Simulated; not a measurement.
Coupled-cluster diagnostics for Mg₂O₂⁻.

Geometry of the doublet (B3LYP-D4/def2-TZVPD):

Cartesian coordinates in Å:
```
Mg -1.156 -0.248 -0.342
Mg 1.156 0.248 0.342
O -0.294 1.406 -0.027
O 0.294 -1.406 0.027
```

Correlated methods freeze 4 core orbitals; core or outer-core shells of Mg are correlated, in sets that lack core-valence functions. In CCSD on the charge -1 doublet the largest single amplitude is 0.53, so its Hartree–Fock determinant may place the open shell otherwise than the density functionals do. The structure comes from a short search, and lower isomers may exist.

Geometry of the charge -1 quartet (B3LYP-D4/def2-TZVPD):

```xyz
4

Mg   -0.431   -1.215   -0.671
Mg    0.437    1.213    0.671
O    -0.028   -0.597    1.097
O     0.022    0.598   -1.096
```

Estimate the CCSD(T) correlation energy, the shares of MP2 and (T), T1 and the reference's ⟨S²⟩ for: charge -1, doublet, own geometry in def2-TZVPPD; charge -1, quartet, own geometry in def2-TZVPPD; charge 0, singlet, vertical in def2-TZVPPD; and the rough time on 4 threads of Arm Neoverse V2 on a shared host.


| state | basis | correlation (eV) | MP2 share (%) | (T) share (%) | T1 | ⟨S²⟩ (pure) | wall time | remarks |
| --- | --- | --- | --- | --- | --- | --- | --- | --- |
| charge -1, doublet, own geometry | def2-TZVPPD | -25.633 | 91.0 | 3.6 | 0.103 | 1.49 (0.75) | 2.7 min | large T1 (0.103), spin-contaminated (⟨S²⟩ 1.49) |
| charge -1, quartet, own geometry | def2-TZVPPD | -24.225 | 94.1 | 3.5 | 0.046 | 3.78 (3.75) | 53 s | large T1 (0.046) |
| charge 0, singlet, vertical | def2-TZVPPD | -25.313 | 97.7 | 3.4 | 0.020 | 0.00 (0.00) | 29 s | – |
Customary marks for T1 are 0.02 (closed shells), 0.045 (open shells) and about 0.05 (3d metals). T1 exceeds 0.02 in 2 of 3 rows and 0.045 in 2; the higher it lies, the less the single-reference result can be trusted.
